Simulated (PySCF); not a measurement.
Si(GeH3)2(Me)(NMe2), SMILES [GeH3][Si](C)(N(C)C)[GeH3] (C3H15Ge2NSi), singlet (GFN2-xTB optimised geometry):

```
22

C     -1.141     0.181     4.148
N     -0.285     0.597     3.066
C      0.752     1.497     3.500
Si    -0.092    -0.374     1.654
C      1.050    -1.902     1.853
Ge    -2.217    -1.177     1.064
Ge     0.866     0.988     0.000
H     -1.922    -0.477     3.768
H     -0.582    -0.352     4.926
H     -1.613     1.055     4.606
H      1.410     1.031     4.244
H      1.355     1.803     2.646
H      0.307     2.389     3.951
H      0.678    -2.587     2.612
H      1.111    -2.453     0.916
H      2.063    -1.614     2.130
H     -3.414    -0.320     1.359
H     -2.579    -2.487     1.712
H     -2.371    -1.485    -0.397
H      0.542     0.568    -1.404
H      2.371     0.988     0.000
H      0.536     2.453     0.000
```

Level of theory: PBE0/def2-SVP run with PySCF.

Q: What are the frontier orbital energies and the dipole moment?

A: HOMO-2 -8.53 eV, HOMO-1 -7.83 eV, HOMO -6.35 eV, LUMO 0.00 eV, LUMO+1 0.34 eV; dipole moment 2.03 D.

On the same geometry PBE/def2-SVP (PySCF) gives HOMO-2 -7.26 eV, HOMO-1 -6.72 eV, HOMO -5.02 eV, LUMO -0.77 eV, LUMO+1 -0.41 eV; dipole moment 2.00 D.

Meta-Löwdin charges at PBE0/def2-SVP: C1 -0.19, N2 -0.42, C3 -0.19, Si4 0.59, C5 -0.55, Ge6 0.07, Ge7 0.07, H8 0.10, H9 0.08, H10 0.10, H11 0.08, H12 0.10, H13 0.10, H14 0.11, H15 0.12, H16 0.11, H17 -0.05, H18 -0.05, H19 -0.05, H20 -0.05, H21 -0.05, H22 -0.05.
